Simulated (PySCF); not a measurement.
## Spin-rotation constants: `CCC(CC)C(=O)O`, C₆H₁₂O₂

Geometry (Å), atoms numbered from 1 in this order:
```xyz
20

C     2.304    0.807   -0.758
C     1.531   -0.259    0.009
C     0.014   -0.111   -0.174
C    -0.743   -1.281    0.469
C    -2.234   -1.233    0.159
C    -0.432    1.177    0.477
O    -0.318    1.445    1.643
O    -0.988    2.024   -0.401
H     3.374    0.656   -0.642
H     2.057    1.801   -0.392
H     2.064    0.764   -1.819
H     1.761   -0.189    1.073
H     1.831   -1.249   -0.341
H    -0.226   -0.056   -1.240
H    -0.588   -1.244    1.549
H    -0.323   -2.217    0.097
H    -2.739   -2.091    0.595
H    -2.401   -1.245   -0.916
H    -2.683   -0.329    0.564
H    -1.265    2.841    0.044
```

Level of theory: GIAO PBE0/pcSseg-1 magnetisability, rotational g tensor and spin-rotation constants, non-relativistic, gas phase (PySCF). Geometry: GFN2-xTB.

(1) Give the nuclear spin-rotation constants along the inertial axes (H = +C I·J) beside the isotropic shieldings.

(2) How do the rotational constants and the g tensor change when H9, H10, H11, H12, H13, H14, H15, H16, H17, H18, H19, H20 are replaced by deuterium?

Results:

(1) Rotational constants 2.3388, 1.6600, 1.2369 GHz. A star marks the isotopologue with that one atom substituted, in its own axes.
| atom | isotope | Caa (kHz) | Cbb (kHz) | Ccc (kHz) | mean (kHz) | σ (ppm) |
| --- | --- | --- | --- | --- | --- | --- |
| H9 | 1H | -0.054 | -0.130 | -0.119 | -0.101 | 30.5 |
| H10 | 1H | -0.239 | 0.029 | -0.145 | -0.118 | 30.8 |
| H11 | 1H | -0.253 | -0.188 | 0.024 | -0.139 | 30.8 |
| H12 | 1H | -0.254 | -0.175 | 0.037 | -0.131 | 29.8 |
| H13 | 1H | -0.260 | 0.052 | -0.140 | -0.116 | 30.3 |
| H14 | 1H | -0.264 | -0.188 | 0.053 | -0.133 | 29.6 |
| H15 | 1H | -0.253 | -0.175 | 0.037 | -0.131 | 29.8 |
| H16 | 1H | -0.260 | 0.052 | -0.140 | -0.116 | 30.3 |
| H17 | 1H | -0.053 | -0.130 | -0.119 | -0.101 | 30.5 |
| H18 | 1H | -0.253 | -0.188 | 0.024 | -0.139 | 30.8 |
| H19 | 1H | -0.239 | 0.029 | -0.145 | -0.118 | 30.8 |
| H20 | 1H | -0.324 | 0.106 | -0.108 | -0.108 | 25.5 |
| C1 | 13C* | 0.304 | 0.243 | 0.167 | 0.238 | 171.2 |
| C2 | 13C* | 0.360 | 0.275 | 0.213 | 0.282 | 154.3 |
| C3 | 13C* | 0.428 | 0.344 | 0.245 | 0.339 | 133.4 |
| C6 | 13C* | 0.608 | 0.844 | 0.503 | 0.652 | 3.3 |
| O7 | 17O* | -0.170 | -0.860 | -0.716 | -0.582 | -78.2 |
| O8 | 17O* | -0.477 | -0.411 | -0.310 | -0.399 | 109.6 |

For the geometry as given, no vibrational averaging.

(2) Constants 2.0171, 1.3625, 1.0334 GHz; g 0.0005, -0.0098, -0.0035, against 0.0007, -0.0119, -0.0042 before.

The PySCF run behind this (20 atoms in its input) needed 51 s of wall time on one thread of Intel Xeon Platinum 8259CL, with a peak memory of 0.98 GiB. The host was shared, so the time is rough.
